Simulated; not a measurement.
Results of a calculation; reference values are marked as such.
Species: Po4+. Configuration: [Kr] 4d10 4f14 5s2 5p5 5d10 6s2 5f1 (not the ground configuration). Level of theory: scalar-relativistic Kohn-Sham, BP86, spin-polarised, spherical densities, point nucleus; open shells are filled with parallel spins first (spin-orbit coupling, left out, can overturn this in heavy ions) (a radial shooting solver on a logarithmic mesh with Libxc functionals).

Normalised radial functions P(r) = r R(r), r in bohr:

| r | 5p down |
|---|---|
| 0.00127 | 0.0050 |
| 0.001721 | 0.0081 |
| 0.002333 | 0.0133 |
| 0.003137 | 0.0214 |
| 0.004251 | 0.0347 |
| 0.005761 | 0.0554 |
| 0.007808 | 0.0869 |
| 0.0105 | 0.1310 |
| 0.01423 | 0.1912 |
| 0.01928 | 0.2616 |
| 0.02592 | 0.3228 |
| 0.03513 | 0.3408 |
| 0.04761 | 0.2593 |
| 0.06453 | 0.0391 |
| 0.08676 | -0.2640 |
| 0.1176 | -0.4747 |
| 0.1594 | -0.3204 |
| 0.2142 | 0.2071 |
| 0.2904 | 0.6749 |
| 0.3935 | 0.4526 |
| 0.5333 | -0.4219 |
| 0.717 | -1.1467 |
| 0.9718 | -1.1613 |
| 1.317 | -0.6626 |
| 1.771 | -0.2289 |
| 2.4 | -0.0418 |
| 3.252 | -0.0035 |
| 4.408 | -0.0001 |
| 5.926 | 0.0000 |
| 8.032 | 0.0000 |

5p down: eigenvalue -154.16 eV, 3 radial nodes at r = 0.0672, 0.193, 0.467 bohr, <r> = 0.912 bohr, 90 % of the charge inside 1.31 bohr.

Time and hardware: the calculation behind this needed 0.35 s (wall time) on one thread (processor not recorded).
